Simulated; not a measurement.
System: C$_{2}$H$_{3}$I, charge 0, singlet. C2H3I (iodoethene, SMILES IC=C).
B3LYP-D3(BJ)/def2-TZVP minimum from the program:
```
C
C 1 1.3202
H 1 1.0803 2 123.79
H 2 1.0815 1 122.88 3 180.00
H 2 1.0844 4 117.48 1 180.00
I 1 2.1006 3 112.44 2 180.00
```

Property: atomisation energy (electronic, to ground-state atoms), in kcal/mol. Open shells are spin-unrestricted; no spin-orbit coupling. Correlated methods leave the cores frozen (noble-gas shells, and filled d and f shells in the p block). Past Kr the def2 sets carry scalar-relativistic core potentials. CBS(X,Y): correlation extrapolated as X^-3, Hartree-Fock from the larger set. A bracket is a step between two methods taken in the basis named. For partners of very few electrons the exact lower level stands in for a higher one. Spin-orbit terms, left out, reach several kcal/mol for Br and I, and more for heavier atoms.

CCSD(T)/CBS(def2-TZVPP,def2-QZVPP) + [CCSDT(Q) - CCSD(T)]/def2-SVP gives 517.6 kcal/mol.

Problem. How far off this value is PBE/def2-TZVPD, in which direction, and how far from it, with sign, are these levels: B3LYP/def2-TZVPD, PBE0/def2-TZVPD, wB97M-V/def2-TZVPD, CCSD(T)/CBS(def2-TZVPP,def2-QZVPP)?

Solution. PBE gives 531.7 kcal/mol, 14.1 kcal/mol above it. Differences of the others: B3LYP/def2-TZVPD -3.4; PBE0/def2-TZVPD 3.1; wB97M-V/def2-TZVPD -0.9; CCSD(T)/CBS(def2-TZVPP,def2-QZVPP) -0.5 kcal/mol.
